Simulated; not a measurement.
`C=CB(N)CF` + SiH₄ → `NB([SiH3])CF` + ethylene  (formal exchange of groups at a B–C bond)

Calculated with an electronic-structure code (gas phase, PBE0-D4/def2-TZVP geometries, no zero-point term in ΔE). CBS: MP2 limit from def2 TZ/QZ plus the TZ coupled-cluster correction, frozen cores. This one scheme is used for every species. Functionals use def2-TZVPP. Each species was taken in one conformer, which may not be the lowest.

CCSD(T)/CBS gives +14.0 kJ/mol.

(1) Another level gave +6.5 kJ/mol. Which?
A. B2PLYP/def2-TZVPP
B. HF/def2-TZVPP
C. r2SCAN/def2-TZVPP
D. PBE-D4/def2-TZVPP

Largest T1 diagnostic among the species: 0.013.

Answers

(1) D. PBE-D4 6.5, B2PLYP 16.5, HF/def2-TZVPP 24.9, r2SCAN 12.5 kJ/mol.

In def2-TZVPP, CCSD(T) changes the Hartree–Fock value by −9.3 kJ/mol (the triples alone add −0.9 kJ/mol) and MP2 changes it by −4.4 kJ/mol. From PBE to PBE0 (25 % exact exchange), in def2-TZVPP and without D4, ΔE moves by +3.7 kJ/mol.

CCSD(T)/CBS has its own doubt, a few kJ/mol and more with outer-core shells, so smaller differences from it don't rank the levels.

Wall-clock times of runs on species here (5 to 13 atoms): PBE-D4/def2-TZVPP single point (4 runs), 0.6 to 3 s each; CCSD(T)/def2-TZVPP single point (4 runs), 1 s to 5.8 min each. They ran on 2 to 4 threads of various AMD EPYC and Arm Neoverse processors (where recorded). Some hosts were shared, and the program was a development build.
